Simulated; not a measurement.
A set of 12 reactions (redistribution), with CCSD(T)/CBS values in kJ/mol:

```json
{"reaction": "`[CH3][Zr]12345678([F])([C@H]9[C@@H]1[C@@H]2[C@@H]3[C@H]94)[C@H]1[C@@H]5[C@@H]6[C@@H]7[C@H]18` + `FC(F)(F)C1=CC(C(F)(F)F)=[O+][Al-]([Cl])([Cl])[O]1` → `[CH3][Zr]12345678([Cl])([C@H]9[C@@H]1[C@@H]2[C@@H]3[C@H]94)[C@H]1[C@@H]5[C@@H]6[C@@H]7[C@H]18` + `FC(F)(F)C1=CC(C(F)(F)F)=[O+][Al-]([F])([Cl])[O]1`", "ΔE": "-25.9"}
{"reaction": "`[SiH3][O][Al]([SH])[Br]` + `CB[SiH3]` → `[SiH3][O][AlH][Br]` + `CB([SiH3])S`", "ΔE": "7.4"}
{"reaction": "`[O]=[Mo]([Cl])([Cl])([Cl])[Cl]` + `C[SiH2]C(F)Cl` → `[O]=[Mo]([F])([Cl])([Cl])[Cl]` + `C[SiH2]C(Cl)Cl`", "ΔE": "-24.4"}
{"reaction": "`C#[C][SnH]([F])[Cl]` + `C#C[Si](C)(Cl)Cl` → `C#[C][SnH]([CH3])[F]` + `C#C[Si](Cl)(Cl)Cl`", "ΔE": "13.8"}
{"reaction": "`CC(C)(C)[SiH3]` + `B[S][GaH][SiH3]` → `[SiH3][S][GaH][SiH3]` + `BC(C)(C)C`", "ΔE": "17.3"}
{"reaction": "`[CH3][Zr]12345678([F])([C@H]9[C@@H]1[C@@H]2[C@@H]3[C@H]94)[C@H]1[C@@H]5[C@@H]6[C@@H]7[C@H]18` + `CCS[SiH2]Cl` → `[F][Zr]12345678([Cl])([C@H]9[C@@H]1[C@@H]2[C@@H]3[C@H]94)[C@H]1[C@@H]5[C@@H]6[C@@H]7[C@H]18` + `CCS[SiH2]C`", "ΔE": "-100.4"}
{"reaction": "`[Cl][Zr]12345678([Cl])([C@H]9[C@@H]1[C@@H]2[C@@H]3[C@H]94)[C@H]1[C@@H]5[C@@H]6[C@@H]7[C@H]18` + `BC(C)C` → `[CH3][Zr]12345678([Cl])([C@H]9[C@@H]1[C@@H]2[C@@H]3[C@H]94)[C@H]1[C@@H]5[C@@H]6[C@@H]7[C@H]18` + `BC(C)Cl`", "ΔE": "190.9"}
{"reaction": "`[SiH3][O][Al]([SH])[Br]` + `CBCl` → `[SH][AlH][Br]` + `CB(Cl)O[SiH3]`", "ΔE": "15.9"}
{"reaction": "`CC1=CC(C)=[O+][B-](O)(Cl)O1` + `C=COB(O)O` → `C=COB(O)Cl` + `CC1=CC(C)=[O+][B-](O)(O)O1`", "ΔE": "28.1"}
{"reaction": "`C#[C][SnH]([F])[Cl]` + `B[SiH](C)CO` → `O[CH2][SnH]([F])[Cl]` + `B[SiH](C)C#C`", "ΔE": "-25.0"}
{"reaction": "`C[Si](C)(C)[O][Ga]([Cl])[Cl]` + `[CH3][Ge]([CH3])([CH3])[Cl]` → `[CH3][Ga]([Cl])[Cl]` + `C[Si](C)(C)[O][Ge]([CH3])([CH3])[Cl]`", "ΔE": "-4.5"}
{"reaction": "`C#[C][SnH]([F])[Cl]` + `C#[C][GeH]([CH3])[CH3]` → `C#[C][SnH]([CH3])[Cl]` + `C#[C][GeH]([CH3])[F]`", "ΔE": "-15.4"}
```

Isolated molecules relaxed with PBE0-D4/def2-TZVP; ΔE leaves out vibrations. CCSD(T)/CBS adds triple-zeta CCSD(T) − MP2 to the extrapolated MP2 energy (def2 sets, frozen cores). Functionals use def2-TZVPP. def2 core potentials past Kr. For Br, Ga, Ge, Mo, Sn, Zr outer-core shells are correlated without core-valence functions, which leaves a few kJ/mol of doubt a bond. Scalar relativity is left out up to krypton. Each species was taken in one conformer, which may not be the lowest. Close contacts that the SMILES don't draw, and that count in the energies: Cl···B 2.13 Å in `BC(C)Cl`.

(1) Give the mean, mean absolute and largest difference (level minus CCSD(T)/CBS, kJ/mol) for: PBE-D4, r2SCAN-D4, ωB97X-V, B2PLYP, HF/def2-TZVPP, MP2/def2-TZVPP, SCS-MP2/def2-TZVPP, CCSD/def2-TZVPP, CCSD(T)/def2-TZVPP, HF/def2-QZVPP, MP2/def2-QZVPP, SCS-MP2/def2-QZVPP, MP2/CBS(def2), CCSD/CBS(def2). (Estimate.)

The largest T1 diagnostic in the set is 0.024, for `[O]=[Mo]([Cl])([Cl])([Cl])[Cl]` (customary mark 0.02).

CCSD(T)/CBS is a level of theory with its own doubt, and the functionals carry their triple-zeta basis error, so these figures describe this set and don't rank the functionals.

## Answers

(1) The program gave:
```json
{"level": "PBE-D4", "mean": "-1.9", "mean absolute": "5.9", "largest": "-15.3"}
{"level": "r2SCAN-D4", "mean": "-0.5", "mean absolute": "3.7", "largest": "11.3"}
{"level": "ωB97X-V", "mean": "0.4", "mean absolute": "3.8", "largest": "13.3"}
{"level": "B2PLYP", "mean": "0.5", "mean absolute": "2.8", "largest": "5.1"}
{"level": "HF/def2-TZVPP", "mean": "4.6", "mean absolute": "11.0", "largest": "39.8"}
{"level": "MP2/def2-TZVPP", "mean": "-0.4", "mean absolute": "4.5", "largest": "-12.9"}
{"level": "SCS-MP2/def2-TZVPP", "mean": "0.4", "mean absolute": "3.7", "largest": "7.6"}
{"level": "CCSD/def2-TZVPP", "mean": "0.9", "mean absolute": "2.8", "largest": "6.5"}
{"level": "CCSD(T)/def2-TZVPP", "mean": "0.0", "mean absolute": "2.5", "largest": "6.3"}
{"level": "HF/def2-QZVPP", "mean": "4.9", "mean absolute": "11.1", "largest": "39.8"}
{"level": "MP2/def2-QZVPP", "mean": "-0.3", "mean absolute": "3.5", "largest": "-12.8"}
{"level": "SCS-MP2/def2-QZVPP", "mean": "0.6", "mean absolute": "2.9", "largest": "-7.2"}
{"level": "MP2/CBS(def2)", "mean": "-0.4", "mean absolute": "3.3", "largest": "-12.1"}
{"level": "CCSD/CBS(def2)", "mean": "0.9", "mean absolute": "2.0", "largest": "6.1"}
```

Wall times of runs on species here (5 to 26 atoms): PBE-D4/def2-TZVPP single point (43 runs), 1.5 to 17 s each on 2 to 11 threads, plus one NVIDIA H100 GPU for 13 of the runs; PBE0-D4/def2-TZVPP single point (43 runs), 1.8 to 12 s each on 2 to 11 threads, plus one NVIDIA H100 GPU for 13 of the runs; wB97X-V/def2-TZVPP single point (43 runs), 3.2 to 19 s each on 2 to 11 threads, plus one NVIDIA H100 GPU for 13 of the runs; MP2/def2-QZVPP single point (43 runs), 4.4 to 57 s each on 2 to 11 threads, plus one NVIDIA H100 GPU for 14 of the runs; CCSD(T)/def2-TZVPP single point (43 runs), 4.6 s to 18 min each on 2 to 11 threads, plus one NVIDIA H100 GPU for 14 of the runs; PBE0-D4/def2-TZVP vibrational analysis (24 runs), 40 s to 5.3 min each on 2 to 4 threads, plus one NVIDIA H100 GPU for 2 of the runs. They ran on various AMD EPYC, Arm Neoverse and Intel Xeon processors (where recorded). Some hosts and some GPUs were shared with other jobs. The program was a development build.
